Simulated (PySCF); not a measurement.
C$_{3}$H$_{5}$, charge +1, singlet, geometry from GFN2-xTB (a state made from the parent by changing its charge); PySCF with HF/def2-SV(P).

Input for PySCF:
```python
from pyscf import gto, scf

mol = gto.Mole()
mol.atom = '''
    C    -0.69578971    0.49112172   -0.86544132
    C     0.08060792   -0.42817460   -0.19409622
    C     0.62606567   -0.12076032    1.03333018
    H    -1.13234765    0.26451903   -1.83240391
    H    -0.89805254    1.47384322   -0.45108347
    H     0.26404721   -1.40257071   -0.63580060
    H     1.23943974   -0.83337271    1.57453633
    H     0.46160994    0.84446042    1.50199580
'''
mol.basis = 'def2-sv(p)'
mol.charge = 1
mol.verbose = 4
mol.build()

mf = scf.UHF(mol)
mf.kernel()
```

What does PySCF print? Leave out banner, timings and long lists.


```
PySCF version 2.14.0

[INPUT] verbose = 4
[INPUT] num. atoms = 8
[INPUT] num. electrons = 22
[INPUT] charge = 1
[INPUT] spin (= nelec alpha-beta = 2S) = 0
[INPUT] symmetry False subgroup None
[INPUT] Mole.unit = angstrom
[INPUT] Symbol           X                Y                Z      unit          X                Y                Z       unit  Magmom
[INPUT]  1 C     -0.695789710000   0.491121720000  -0.865441320000 AA   -1.314851992191   0.928085544625  -1.635447071682 Bohr   0.0
[INPUT]  2 C      0.080607920000  -0.428174600000  -0.194096220000 AA    0.152326892271  -0.809132727495  -0.366788697613 Bohr   0.0
[INPUT]  3 C      0.626065670000  -0.120760320000   1.033330180000 AA    1.183092652292  -0.228203931515   1.952711036448 Bohr   0.0
[INPUT]  4 H     -1.132347650000   0.264519030000  -1.832403910000 AA   -2.139826936295   0.499868521436  -3.462741539482 Bohr   0.0
[INPUT]  5 H     -0.898052540000   1.473843220000  -0.451083470000 AA   -1.697073346070   2.785160036347  -0.852424217618 Bohr   0.0
[INPUT]  6 H      0.264047210000  -1.402570710000  -0.635800600000 AA    0.498976910856  -2.650474512237  -1.201489003834 Bohr   0.0
[INPUT]  7 H      1.239439740000  -0.833372710000   1.574536330000 AA    2.342201656502  -1.574846181587   2.975442436878 Bohr   0.0
[INPUT]  8 H      0.461609940000   0.844460420000   1.501995800000 AA    0.872316362977   1.595798916835   2.838360702247 Bohr   0.0

nuclear repulsion = 65.3355066149296
number of shells = 28
number of NR pGTOs = 92
number of NR cGTOs = 52
basis = def2-sv(p)
ecp = {}

******** <class 'pyscf.scf.uhf.UHF'> ********
method = UHF
initial guess = minao
damping factor = 0
level_shift factor = 0
DIIS = <class 'pyscf.scf.diis.CDIIS'>
diis_start_cycle = 1
diis_space = 8
diis_damp = 0
SCF conv_tol = 1e-09
SCF conv_tol_grad = None
SCF max_cycles = 50
direct_scf = True
direct_scf_tol = 1e-13
number electrons alpha = 11  beta = 11
Set gradient conv threshold to 3.16228e-05
init E= -116.648415365659
cycle= 1 E= -116.000677246166  delta_E= 0.648  |g|= 0.338  |ddm|= 1.75
cycle= 2 E= -116.081712371818  delta_E= -0.081  |g|= 0.105  |ddm|= 0.517
cycle= 3 E= -116.088490826562  delta_E= -0.00678  |g|= 0.0242  |ddm|= 0.136
cycle= 4 E= -116.089121283372  delta_E= -0.00063  |g|= 0.00545  |ddm|= 0.0524
cycle= 5 E= -116.089144818472  delta_E= -2.35e-05  |g|= 0.00177  |ddm|= 0.00774
cycle= 6 E= -116.089150597025  delta_E= -5.78e-06  |g|= 0.000779  |ddm|= 0.00431
cycle= 7 E= -116.089151364429  delta_E= -7.67e-07  |g|= 0.000151  |ddm|= 0.00198
cycle= 8 E= -116.089151401055  delta_E= -3.66e-08  |g|= 5.51e-05  |ddm|= 0.00034
cycle= 9 E= -116.089151406742  delta_E= -5.69e-09  |g|= 2.46e-05  |ddm|= 0.000129
cycle= 10 E= -116.089151408222  delta_E= -1.48e-09  |g|= 6.75e-06  |ddm|= 8.28e-05
cycle= 11 E= -116.089151408346  delta_E= -1.25e-10  |g|= 4.01e-06  |ddm|= 1.78e-05
Extra cycle  E= -116.089151408377  delta_E= -3.06e-11  |g|= 3.04e-06  |ddm|= 5.88e-06
converged SCF energy = -116.089151408377  <S^2> = 5.1766413e-10  2S+1 = 1
```
